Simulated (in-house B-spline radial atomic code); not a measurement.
Orbital energies and mean radii along the 41-electron series, configuration 1s2 2s2 2p6 3s2 3p6 3d10 4s2 4p6 4d3/2(4) 4d5/2(1). The effective charge is n√(-2ε), a non-relativistic measure. Computed with a radial B-spline atomic code at the basis-set limit: Dirac-Hartree-Fock, jj configuration that fills j = l - 1/2 first, finite nuclei.

| ion | Z | energy of 4p3/2 (Eh) | mean radius of 4p3/2 (bohr) | energy of 3p3/2 (Eh) | mean radius of 3p3/2 (bohr) | energy of 4p1/2 (Eh) | mean radius of 4p1/2 (bohr) | effective charge of 4p3/2 |
| --- | --- | --- | --- | --- | --- | --- | --- | --- |
| Th49+ | 90 | -111.12 | 0.32821 | -237.34 | 0.15828 | -121.33 | 0.30261 | 59.63 |
| Pa50+ | 91 | -115.04 | 0.32316 | -244.92 | 0.1561 | -125.87 | 0.29731 | 60.675 |
| U51+ | 92 | -119.04 | 0.31826 | -252.63 | 0.15397 | -130.51 | 0.29215 | 61.72 |
| Np52+ | 93 | -123.11 | 0.3135 | -260.46 | 0.15189 | -135.26 | 0.28711 | 62.766 |
| Pu53+ | 94 | -127.25 | 0.30887 | -268.42 | 0.14986 | -140.12 | 0.28221 | 63.812 |
| Am54+ | 95 | -131.46 | 0.30437 | -276.5 | 0.14788 | -145.08 | 0.27742 | 64.858 |
| Cm55+ | 96 | -135.73 | 0.29999 | -284.72 | 0.14594 | -150.15 | 0.27274 | 65.905 |
| Bk56+ | 97 | -140.08 | 0.29572 | -293.05 | 0.14405 | -155.33 | 0.26817 | 66.953 |
| Cf57+ | 98 | -144.5 | 0.29156 | -301.52 | 0.1422 | -160.63 | 0.2637 | 68.001 |
| Es58+ | 99 | -148.99 | 0.28751 | -310.11 | 0.1404 | -166.05 | 0.25934 | 69.049 |
| Fm59+ | 100 | -153.56 | 0.28357 | -318.84 | 0.13863 | -171.58 | 0.25507 | 70.098 |
| Md60+ | 101 | -158.19 | 0.27972 | -327.69 | 0.13691 | -177.24 | 0.25088 | 71.148 |
| No61+ | 102 | -162.9 | 0.27597 | -336.67 | 0.13522 | -183.02 | 0.24679 | 72.199 |
| Lr62+ | 103 | -167.67 | 0.2723 | -345.78 | 0.13356 | -188.92 | 0.24277 | 73.25 |
| Rf63+ | 104 | -172.52 | 0.26873 | -355.02 | 0.13194 | -194.96 | 0.23884 | 74.301 |

Task: How does the screening of 4p3/2 change?

Result: Z less the effective charge goes from 30.37 at Z = 90 to 29.70 at Z = 104; as the effective charge is taken from the energy by the non-relativistic formula, relativistic binding enters this too.

Cost: 15 timed runs behind this took 0.36 to 0.6 s of wall time each (median 0.55 s), on one thread (processor not recorded).
